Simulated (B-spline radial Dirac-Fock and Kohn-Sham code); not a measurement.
Core and valence levels of Cm²⁺

System: the Cm²⁺ ion in the configuration [Rn] 5f8; nuclear rms radius 5.8153 fm (A = 247).

These are calculated numbers from an atomic code on a B-spline grid; the model is Dirac-Fock energy differences between relaxed states, corrected for Breit and QED terms. No correlation. Energies are counted from the vacuum level.

All terms are in eV, carry their sign (relaxation lowers the binding energy) and add up to the binding energy; ⟨r⟩ is the mean radius of the orbital in the initial state.

```csv
subshell,−ε (Koopmans),relaxation,Gaunt,retardation,QED,binding energy,⟨r⟩ (bohr)
K (1s),129213.9,-110.21,-617.44,60.02,-298.47,128247.8,0.013
L1 (2s),24738.0,-66.74,-76.81,6.07,-50.80,24549.7,0.053
L2 (2p1/2),23865.1,-72.87,-129.03,11.87,-5.06,23670.0,0.043
L3 (2p3/2),19120.7,-65.93,-79.85,19.49,-6.89,18987.6,0.053
M1 (3s),6428.0,-38.93,-15.51,1.25,-11.94,6362.8,0.138
M2 (3p1/2),6030.4,-40.64,-25.92,1.92,-1.56,5964.2,0.129
M3 (3p3/2),4914.4,-36.79,-15.53,4.00,-1.89,4864.2,0.148
M4 (3d3/2),4294.8,-40.67,-11.56,1.15,0.79,4244.5,0.128
M5 (3d5/2),4075.6,-39.43,-8.15,1.26,0.26,4029.5,0.134
N1 (4s),1734.9,-19.34,-3.66,0.30,-3.23,1709.0,0.298
N2 (4p1/2),1552.0,-19.55,-6.21,0.44,-0.35,1526.4,0.296
N3 (4p3/2),1251.2,-17.50,-3.34,0.98,-0.46,1230.9,0.332
N4 (4d3/2),961.3,-17.88,-1.97,0.16,0.23,941.8,0.328
N5 (4d5/2),906.4,-17.29,-1.14,0.20,0.10,888.3,0.338
N6 (4f5/2),524.0,-18.33,0.00,-0.10,0.22,505.8,0.324
N7 (4f7/2),509.4,-18.00,0.37,-0.09,0.16,491.8,0.330
O1 (5s),417.3,-8.64,-0.84,0.06,-0.82,407.0,0.618
O2 (5p1/2),341.7,-8.29,-1.38,0.08,-0.07,332.1,0.640
O3 (5p3/2),267.5,-7.09,-0.66,0.22,-0.09,259.9,0.717
O4 (5d3/2),154.0,-6.13,-0.25,0.01,0.06,147.7,0.795
O5 (5d5/2),142.6,-5.76,-0.09,0.02,0.03,136.8,0.823
"O6,7 (5f)",22.84,-2.85,0.11,-0.02,0.03,20.10,1.269
P1 (6s),76.72,-1.81,-0.16,0.01,-0.17,74.60,1.384
P2 (6p1/2),52.47,-1.50,-0.22,0.01,-0.01,50.75,1.529
P3 (6p3/2),39.83,-0.96,-0.09,0.03,-0.01,38.80,1.775
```

For the deepest level, K (1s), the Breit terms make up -0.435 % of the binding energy, QED -0.233 % and orbital relaxation -0.086 %.

Spin-orbit splittings: 2p 4682.5 eV, 3p 1100.0 eV, 3d 215.0 eV, 4p 295.4 eV, 4d 53.53 eV, 4f 13.97 eV, 5p 72.19 eV, 5d 10.87 eV.

Going to the tabulated ground configuration of the next ion removes an electron from O6,7 (5f), computed at 20.10 eV. NIST lists 20.1 ± 0.4 eV as the ionisation energy of this species (semi-empirical), 0.00 eV from the computed value, within the stated uncertainty.
